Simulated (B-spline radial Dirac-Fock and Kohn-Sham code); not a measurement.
Calculated with an atomic code on a B-spline grid, using relaxed Dirac-Fock hole states (ΔSCF) with Breit and QED corrections and a finite nucleus. Correlation and solid-state effects are left out.

Q: An atom or ion in its tabulated ground configuration has these computed binding energies (the last is its least bound level). Which is it?

```
level  binding energy (eV)
   1s              44449.1
   2s               9217.5
2p1/2               8840.3
2p3/2               8354.2
   3s               3499.5
3p1/2               3346.4
3p3/2               3227.7
```

A: Pr⁴¹⁺: Z = 59 with 18 electrons, [Ne] 3s2 3p6. The hydrogen-like estimate √(E/Ry) = 57.2 for the K level lies 1.8 below Z (screening lowers it, relativity raises it); the outermost level, at 3227.7 eV, fixes the charge.

Q: An atom or ion in its tabulated ground configuration has these computed binding energies (the last is its least bound level). Which is it?

```
level  binding energy (eV)
   1s              17086.2
   2s               3172.2
2p1/2               2964.5
   3s               1123.8
   3p               1042.8
```

A: Sr²²⁺: Z = 38 with 16 electrons, [Ne] 3s2 3p4. The hydrogen-like estimate √(E/Ry) = 35.4 for the K level lies 2.6 below Z; the outermost level, at 1042.8 eV, fixes the charge.

Q: Identify the element and charge state from the binding energies below (tabulated ground configuration; the least bound level is included).

```
level  binding energy (eV)
    K             106827.5
   L2              19157.2
   M2               4737.4
   M4               3446.5
   M5               3296.0
   N6                391.0
 P2,3                81.95
```

A: Ac⁶⁺: Z = 89 with 83 electrons, [Xe] 4f14 5d10 6s2 6p3. The hydrogen-like estimate √(E/Ry) = 88.6 for the K level lies 0.4 below Z (screening lowers it, relativity raises it); the outermost level, at 81.95 eV, fixes the charge.
